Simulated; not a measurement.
Reactions of `C[Si](O)([SiH3])S`.

Program: an electronic-structure code. Geometries: PBE0-D4/def2-TZVP. ΔE: electronic, gas phase. CBS: MP2 limit from def2 TZ/QZ plus the TZ coupled-cluster correction, frozen cores. This one scheme is used for every species. Functionals use def2-TZVPP. For Ge outer-core shells are correlated without core-valence functions, which leaves a few kJ/mol of doubt a bond. Scalar relativity is left out up to krypton. One conformer a species, not always the lowest.

```json
{"reaction": "`C[Si](O)([SiH3])S` + H₂O → `C[Si](O)(O)[SiH3]` + H₂S", "PBE-D4 (kJ/mol)": "-18", "CCSD(T)/CBS(def2) (kJ/mol)": "-28"}
{"reaction": "`C[Si](O)([SiH3])S` → `O[SiH2]C[SiH2]S`", "PBE-D4 (kJ/mol)": "25", "CCSD(T)/CBS(def2) (kJ/mol)": "8"}
{"reaction": "`C[Si](O)([SiH3])S` → `CO[SiH2]S[SiH3]`", "PBE-D4 (kJ/mol)": "52", "CCSD(T)/CBS(def2) (kJ/mol)": "41"}
{"reaction": "`C[Si](O)([SiH3])S` + HCl → `C[Si](O)([SiH3])Cl` + H₂S", "PBE-D4 (kJ/mol)": "-35", "CCSD(T)/CBS(def2) (kJ/mol)": "-40"}
{"reaction": "`C[Si](O)([SiH3])S` + `C=CS` → `C=CS[SiH3]` + `C[SiH](O)S`", "PBE-D4 (kJ/mol)": "-45", "CCSD(T)/CBS(def2) (kJ/mol)": "-59"}
{"reaction": "`C[Si](O)([SiH3])S` + `BF` → `C[Si](O)(S)BF` + SiH₄", "PBE-D4 (kJ/mol)": "26", "CCSD(T)/CBS(def2) (kJ/mol)": "27"}
{"reaction": "`C[Si](O)([SiH3])S` + `O[SiH](Cl)[GeH3]` → `O[SiH]([SiH3])[GeH3]` + `C[Si](O)(S)Cl`", "PBE-D4 (kJ/mol)": "-5", "CCSD(T)/CBS(def2) (kJ/mol)": "-6"}
{"reaction": "`C[Si](O)([SiH3])S` + HCl → `C[Si](O)(S)Cl` + SiH₄", "PBE-D4 (kJ/mol)": "-102", "CCSD(T)/CBS(def2) (kJ/mol)": "-117"}
{"reaction": "`C[Si](O)([SiH3])S` → silanol + `C[Si]S`", "PBE-D4 (kJ/mol)": "193", "CCSD(T)/CBS(def2) (kJ/mol)": "185"}
{"reaction": "`C[Si](O)([SiH3])S` + boron trichloride → `C[Si](O)([SiH3])Cl` + `SB(Cl)Cl`", "PBE-D4 (kJ/mol)": "-31", "CCSD(T)/CBS(def2) (kJ/mol)": "-36"}
```

Largest T1 diagnostic: 0.014, for `C[Si]S`.

Wall-clock times of runs on species here (2 to 13 atoms): PBE-D4/def2-TZVPP single point (21 runs), 0.2 to 3.9 s each on 2 to 4 threads, plus one NVIDIA H100 GPU for 2 of the runs; PBE0-D4/def2-TZVP relaxation (21 runs), 0.6 s to 1.8 min each on 2 to 4 threads, plus one NVIDIA H100 GPU for 2 of the runs. They ran on various AMD EPYC, Arm Neoverse and Intel Xeon processors (where recorded). Some hosts and some GPUs were shared, so the times are rough. The program was a development build.
